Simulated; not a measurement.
Reaction (ligand exchange at the As–C bond): `[SiH3]C[AsH][SiH3]` + `[SiH3]S` → `[SiH3]S[AsH][SiH3]` + `C[SiH3]`

Calculated with an electronic-structure code (gas phase, PBE0-D4/def2-TZVP geometries, no zero-point term in ΔE). CBS: MP2 limit from def2 TZ/QZ plus the TZ coupled-cluster correction, frozen cores. This one scheme is used for every species. Functionals use def2-TZVPP. For As outer-core shells are correlated without core-valence functions, which leaves a few kJ/mol of doubt a bond. Scalar relativity is left out up to krypton. One conformer a species, not always the lowest.

`[SiH3]C[AsH][SiH3]`:

```xyz
13

Si    0.996   -2.180   -0.101
C     0.681   -0.352   -0.357
As   -0.137    0.473    1.257
Si   -1.112    2.309    0.137
H     1.698   -2.765   -1.276
H     1.832   -2.388    1.110
H    -0.297   -2.891    0.085
H     1.631    0.164   -0.519
H     0.058   -0.196   -1.240
H    -1.436   -0.324    1.204
H    -2.074    3.000    1.037
H    -1.813    1.890   -1.107
H    -0.027    3.258   -0.230
```

`[SiH3]S`:

```xyz
6

Si    0.495    0.178   -0.044
S    -1.072   -1.274    0.026
H     0.308    1.131   -1.168
H     1.734   -0.609   -0.250
H     0.586    0.946    1.224
H    -2.051   -0.372    0.212
```

`[SiH3]S[AsH][SiH3]`:

Cartesian coordinates in Å:
```
Si 2.528 0.010 0.062
S 0.727 1.151 -0.044
As -0.570 -0.358 1.029
Si -2.316 -0.194 -0.561
H 2.364 -1.308 -0.604
H 3.559 0.809 -0.647
H 2.936 -0.215 1.472
H -1.213 0.651 1.974
H -2.619 1.222 -0.887
H -1.866 -0.911 -1.780
H -3.530 -0.857 -0.012
```

`C[SiH3]`:

Z-matrix (Å, degrees):
```
C
Si 1 1.871
H 1 1.092 2 110.8
H 1 1.092 2 110.8 3 -120.0
H 1 1.092 2 110.8 3 120.0
H 2 1.488 1 110.7 3 -179.9
H 2 1.488 1 110.7 3 -59.9
H 2 1.488 1 110.7 3 60.1
```

**Question.** Is it downhill or uphill in electronic energy at CCSD(T)/CBS, and by how much? (Estimate.)

**Answer.** Computed: Downhill: ΔE = -53.7 kJ/mol.

**Question.** What do these levels give: PBE-D4, PBE, r2SCAN, PBE0, HF/def2-TZVPP, CCSD/CBS(def2)? (Estimate.)

**Answer.** The program gave: PBE-D4 -60.7, PBE -60.0, r2SCAN -59.0, PBE0 -58.3, HF/def2-TZVPP -55.9, CCSD/CBS(def2) -52.8 kJ/mol.

Largest T1 diagnostic among the species: 0.012.

In def2-TZVPP, CCSD(T) changes the Hartree–Fock value by +7.1 kJ/mol (the triples alone add −0.9 kJ/mol) and MP2 changes it by +4.0 kJ/mol.

Wall times of runs on species here (6 to 13 atoms): PBE-D4/def2-TZVPP single point (4 runs), 0.75 to 4 s each; PBE0-D4/def2-TZVPP single point (4 runs), 0.7 to 6 s each; PBE0-D4/def2-TZVP vibrational analysis (2 runs), 18 to 28 s each; PBE0-D4/def2-TZVP relaxation (4 runs), 2.9 s to 1.7 min each; CCSD(T)/def2-TZVPP single point (4 runs), 3.9 s to 6.6 min each. They ran on 2 to 4 threads of Arm Neoverse V1 or Arm Neoverse V2 (where recorded). Some hosts were shared with other jobs. The program was a development build.
